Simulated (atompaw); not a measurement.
# How hard is this thulium PAW (atompaw) potential?

- Element: thulium
- Generator: atompaw 4.2.0.5
- Type: PAW
- Functional: LDA (PW92)
- Relativity: scalar-relativistic
- Frozen core: [Kr] 4d10
- Valence charge: 23
- Reference configuration: 4f13 5s2 5p6 5d0 6s0 6p0 (charge +2)
- Partial waves: 5s (bound): rc 1.85 bohr; 6s (bound, empty): rc 3.00 bohr; 5p (bound): rc 2.15 bohr; 6p (bound, empty): rc 2.80 bohr; 5d (bound, empty): rc 3.00 bohr; 5d channel at -0.55 Ry: rc 3.00 bohr; 4f (bound): rc 1.30 bohr; 4f channel at 2.5 Ry: rc 1.30 bohr
- Local potential: ultrasoft scheme with l = 4 at 0.5 Ry, radius 2.50 bohr
- Core correction: smooth core density matched at 2.15 bohr
- Augmentation charge: sinc compensation charge, radius 2.35 bohr; PAW radius 3.00 bohr; waves and projectors: custom rrkj gramschmidtortho

The pseudo-atom Hamiltonian at the reference potential is diagonalised in spherical Bessel functions j_l(qr) that vanish at 20 bohr, with q² up to the cutoff. All-electron valence levels (Ry): 5s -5.0193, 6s -1.1077, 5p -3.0665, 6p -0.7510, 5d -1.0008, 4f -1.3139.

How do the lowest levels (Ry) of each channel move with the cutoff, and are there ghosts?

```tsv
cutoff (Ry)	s #1	s #2	s #3	p #1	p #2	d #1	f #1	f #2	Σ f·Δε (mRy)
8	-4.8897	-1.1076	-0.4478	-2.7678	-0.7507	-0.9927	-0.2815	-0.1622	15472.6
12	-5.0075	-1.1076	-0.4480	-3.0400	-0.7509	-1.0006	-0.2821	-0.1628	13596.2
21	-5.0189	-1.1077	-0.4481	-3.0661	-0.7510	-1.0008	-0.2825	-0.1632	13412.3
30	-5.0191	-1.1077	-0.4481	-3.0664	-0.7510	-1.0008	-0.2847	-0.1658	13381.0
45	-5.0192	-1.1077	-0.4481	-3.0665	-0.7510	-1.0008	-0.9857	-0.2762	4267.2
55	-5.0193	-1.1077	-0.4481	-3.0665	-0.7510	-1.0009	-1.2110	-0.2774	1338.3
70	-5.0193	-1.1077	-0.4481	-3.0665	-0.7510	-1.0009	-1.3039	-0.2778	129.8
100	-5.0193	-1.1077	-0.4481	-3.0665	-0.7510	-1.0009	-1.3127	-0.2778	16.4
120	-5.0193	-1.1077	-0.4481	-3.0665	-0.7510	-1.0009	-1.3136	-0.2778	4.4
180	-5.0193	-1.1077	-0.4481	-3.0665	-0.7510	-1.0009	-1.3138	-0.2778	0.8
230	-5.0193	-1.1077	-0.4481	-3.0665	-0.7510	-1.0009	-1.3139	-0.2778	0.4
400	-5.0193	-1.1077	-0.4481	-3.0665	-0.7510	-1.0009	-1.3139	-0.2778	0.0
```

Result: no extra level below or beside the all-electron valence levels (s, p, d, f tested); 10 mRy is reached at 110 Ry and 1 mRy at 180 Ry.

Timing: the atompaw run behind this took 26 s (wall time) on one thread (processor not recorded).
